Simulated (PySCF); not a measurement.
Relativistic terms along the 4-electron series

Hartree-Fock calculated with PySCF 2.14 for the closed shells 1s1/2, 2s1/2, each ion in its own even-tempered s, p basis with a Gaussian nucleus. DC is four-component Dirac-Coulomb; Gaunt and Breit enter at first order (for levels, after relaxing the spinors in their mean field); X2C-1e keeps the bare 1/r₁₂; QED is absent.

```json
{"ion": "N³⁺", "E(DC) (hartree)": "-51.114", "DC − non-relativistic (hartree)": "-0.03218", "X2C-1e − DC (hartree)": "0.002218", "Gaunt (hartree)": "0.004495", "Breit (hartree)": "0.004444"}
{"ion": "K¹⁵⁺", "E(DC) (hartree)": "-424.285", "DC − non-relativistic (hartree)": "-2.078", "X2C-1e − DC (hartree)": "0.05102", "Gaunt (hartree)": "0.1048", "Breit (hartree)": "0.1029"}
{"ion": "Zn²⁶⁺", "E(DC) (hartree)": "-1092.254", "DC − non-relativistic (hartree)": "-13.60", "X2C-1e − DC (hartree)": "0.2077", "Gaunt (hartree)": "0.4298", "Breit (hartree)": "0.4217"}
{"ion": "Mo³⁸⁺", "E(DC) (hartree)": "-2194.260", "DC − non-relativistic (hartree)": "-54.50", "X2C-1e − DC (hartree)": "0.5867", "Gaunt (hartree)": "1.217", "Breit (hartree)": "1.193"}
{"ion": "I⁴⁹⁺", "E(DC) (hartree)": "-3572.469", "DC − non-relativistic (hartree)": "-143.8", "X2C-1e − DC (hartree)": "1.221", "Gaunt (hartree)": "2.517", "Breit (hartree)": "2.466"}
{"ion": "Gd⁶⁰⁺", "E(DC) (hartree)": "-5340.010", "DC − non-relativistic (hartree)": "-320.1", "X2C-1e − DC (hartree)": "2.261", "Gaunt (hartree)": "4.578", "Breit (hartree)": "4.481"}
{"ion": "Re⁷¹⁺", "E(DC) (hartree)": "-7550.782", "DC − non-relativistic (hartree)": "-637.1", "X2C-1e − DC (hartree)": "3.907", "Gaunt (hartree)": "7.655", "Breit (hartree)": "7.487"}
{"ion": "Fr⁸³⁺", "E(DC) (hartree)": "-10563.852", "DC − non-relativistic (hartree)": "-1240", "X2C-1e − DC (hartree)": "6.806", "Gaunt (hartree)": "12.58", "Breit (hartree)": "12.29"}
{"ion": "No⁹⁸⁺", "E(DC) (hartree)": "-15472.952", "DC − non-relativistic (hartree)": "-2630", "X2C-1e − DC (hartree)": "13.43", "Gaunt (hartree)": "22.09", "Breit (hartree)": "21.55"}
```

Question: With what power of Z does each term grow between Z = 19 and Z = 102?

Answer: DC − non-relativistic: 4.25; X2C-1e − DC: 3.32; Gaunt: 3.18; Breit: 3.18. One-electron relativistic terms scale as Z⁴α² at low Z and faster as Zα grows; two-electron ones (picture change, Gaunt, Breit) as Z³α².

Timing: 9 timed runs behind this needed 29 to 78 s of wall time each (median 44 s), on one thread of various AMD EPYC, Arm Neoverse and Intel Xeon processors. The hosts were shared with other jobs.
